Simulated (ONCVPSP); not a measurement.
# PBE ONCV dataset for Np, scalar-relativistic all-electron reference.

ONCVPSP 4.0.1 input, shortened (lines: element, Z, core and valence counts, functional; n l f; lmax; l rc ep ncon nbas qcut; lloc lpopt rc5 dvloc0; l nproj debl; icmod fcfact rcfact), PBE, scalar-relativistic:

```
  Np 93.00   12    7        4      upf
    1    0    2.00
    2    0    2.00
    2    1    6.00
    3    0    2.00
    3    1    6.00
    3    2   10.00
    4    0    2.00
    4    1    6.00
    4    2   10.00
    4    3   14.00
    5    0    2.00
    5    1    6.00
    5    2   10.00
    5    3    4.00
    6    0    2.00
    6    1    6.00
    6    2    1.00
    7    0    1.75
    7    1    0.25
    3
    0    2.35    0.00    4    8    5.30
    1    3.35    0.00    4    7    4.60
    2    1.55    0.00    4    8   11.00
    3    1.95    0.00    4    8    7.20
    4    4    1.05    0.00
    0    2    0.50
    1    2    0.60
    2    3    1.20
    3    1    2.00
    3    2.25    1.75
```

All-electron outer shells of the reference configuration (PBE, scalar-relativistic, ld1.x):

```csv
shell,level (eV),outermost node (bohr),outermost maximum (bohr)
5s,-326.37,0.37,0.62
5p,-217.73,0.40,0.69
5d,-105.03,0.42,0.78
6s,-50.34,0.76,1.32
6p,-24.37,0.87,1.58
5f,-4.64,0.43,1.02
7s,-4.54,1.71,3.42
6d,-2.56,1.05,2.35
7p,-1.32,2.17,4.92
```

Q: Does the generator finish with these settings?

A: Yes, a potential is produced and its reference levels are reproduced.

Q: Estimate the cutoffs (Ha) at which the residual kinetic energy of the hardest occupied pseudo-wave falls to 1 and 0.1 mHa per electron.

A: 43 Ha and 67 Ha.

Q: Does the potential have ghost states?

A: Ghosts flagged at negative energy: s at -135.2 eV, p at -23.3 eV; no localised positive-energy state flagged. A true bound ghost makes a file unfit for plane-wave use.

4 of 4 tests not solved or not reliable.

Timing: the ONCVPSP run behind this needed 5.3 s of wall time on one thread (processor not recorded).
